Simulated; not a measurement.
The numbers below are computed, except where a source is named.
Eu6+, configuration [Kr] 4d10 4f5 5s2 5p3.5 5d0.5 (fractional occupations, a model configuration). Code: a radial shooting solver on a logarithmic mesh with Libxc functionals. Model: scalar-relativistic Kohn-Sham, PBEsol, spin-polarised, spherical densities, point nucleus; open shells are filled with parallel spins first (spin-orbit coupling, left out, can overturn this in heavy ions).

Local quantities along the radius. ELF = 1/(1 + alpha^2) is the electron localisation function; alpha = (tau - tau_W)/tau_unif compares the Pauli kinetic energy density with that of the uniform gas (summed over spins); s = |grad rho|/(2 (3 pi^2)^(1/3) rho^(4/3)) is the reduced gradient. tau is taken from the large components.

r (bohr)    ELF    alpha       s
0.001217  0.999  0.02421  0.7628
0.001395  0.999  0.02467  0.7179
0.001611  0.999  0.02535  0.6775
0.00186   0.999  0.02627  0.6435
0.002131  0.999  0.02741  0.6167
0.002461  0.999  0.02897  0.5936
0.002842  0.999  0.03097  0.5755
0.003256  0.999  0.03338  0.5626
0.003761  0.999  0.03666  0.5532
0.004309  0.998  0.04065  0.5483
0.004976  0.998  0.04615  0.5471
0.005747  0.997  0.05348  0.5503
0.006584  0.996  0.06276  0.5572
0.007604  0.994  0.07622  0.5690
0.008781  0.991  0.09521  0.5854
0.01006   0.986   0.1209  0.6054
0.01162   0.975   0.1607  0.6309
0.01331   0.955   0.2171  0.6583
0.01537   0.913   0.3080  0.6883
0.01775   0.833   0.4480  0.7139
0.02034   0.708   0.6430  0.7246
0.02349   0.541   0.9210  0.7065
0.02691   0.406    1.209  0.6472
0.03108   0.332    1.418  0.5385
0.0359    0.339    1.396  0.4124
0.04113   0.416    1.185  0.3211
0.0475    0.547   0.9106  0.2810
0.05485   0.669   0.7040  0.2948
0.06284   0.734   0.6022  0.3404
0.07258   0.739   0.5948  0.4054
0.08315   0.674   0.6956  0.4651
0.09603   0.530   0.9416  0.4963
0.1109    0.383    1.270  0.4515
0.1271    0.339    1.397  0.3384
0.1467    0.424    1.166  0.2341
0.1695    0.590   0.8335  0.2239
0.1942    0.711   0.6380  0.2899
0.2242    0.746   0.5841  0.4064
0.2569    0.668   0.7044  0.5356
0.2967    0.430    1.151  0.6252
0.3426    0.233    1.815  0.5065
0.3925    0.270    1.642  0.2527
0.4533    0.518   0.9645  0.1671
0.5194    0.699   0.6564  0.2457
0.5998    0.734   0.6014  0.3809
0.6927    0.659   0.7201  0.5259
0.7936    0.507   0.9870  0.6416
0.9166    0.359    1.337  0.6829
1.059     0.341    1.392  0.6324
1.213     0.448    1.111  0.6169
1.401     0.587   0.8384  0.7313
1.605     0.632   0.7630  0.9753
1.853     0.554   0.8977   1.409
2.14      0.349    1.364   2.127
2.452     0.140    2.479   3.264
2.832     0.031    5.569   5.404
3.27      0.005    14.52   9.547
3.747     0.001    40.46   17.55
4.327     0.000    136.9   36.62
4.957     0.000    512.4   81.67

On this mesh the ELF has minima near r = 0.031, 0.13, 0.34, 1.1 bohr, which separate the shells, and maxima near 0.073 (0.74), 0.22 (0.75), 0.60 (0.73), 1.6 (0.63).

Run time: the calculation behind this took 0.38 s of wall time on one thread (processor not recorded).
